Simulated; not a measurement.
Program: an electronic-structure code. Geometries: PBE0-D4/def2-TZVP. ΔE: electronic, gas phase. CBS: MP2 limit from def2 TZ/QZ plus the TZ coupled-cluster correction, frozen cores. Functionals use def2-TZVPP. B3LYP here is the variant with VWN-RPA as its local correlation; programs differ in this. For Ge outer-core shells are correlated without core-valence functions, which leaves a few kJ/mol of doubt a bond. Scalar relativity is left out up to krypton. Each species was taken in one conformer, which may not be the lowest.

Reaction (redistribution): `[SiH3][GeH2][SH]` + `C[SiH2]SC#N` → `N#[C][GeH2][SH]` + `C[SiH2]S[SiH3]`

CCSD(T)/CBS gives -97.3 kJ/mol.

Question: Another level gave -92.0 kJ/mol. Which?
A. B2PLYP/def2-TZVPP
B. CCSD/def2-TZVPP
C. B3LYP-D4/def2-TZVPP
D. PBE/def2-TZVPP

Answer: A. B2PLYP -92.0, CCSD/def2-TZVPP -101.0, B3LYP-D4 -83.5, PBE -70.4 kJ/mol.

Largest T1 diagnostic among the species: 0.013.

From PBE to PBE0 (25 % exact exchange), in def2-TZVPP and without D4, ΔE moves by −10.5 kJ/mol. In def2-TZVPP, CCSD(T) changes the Hartree–Fock value by +15.6 kJ/mol (the triples alone add +2.9 kJ/mol) and MP2 changes it by +11.3 kJ/mol.

CCSD(T)/CBS has its own doubt, a few kJ/mol and more with outer-core shells, so smaller differences from it don't rank the levels.

Wall times of runs on species here (7 to 12 atoms): PBE0-D4/def2-TZVPP single point (4 runs), 1.2 to 4.4 s each; PBE0-D4/def2-TZVP vibrational analysis (3 runs), 55 s to 2.8 min each. They ran on 2 to 4 threads of various AMD EPYC, Arm Neoverse and Intel Xeon processors. The hosts were shared with other jobs. The program was a development build.
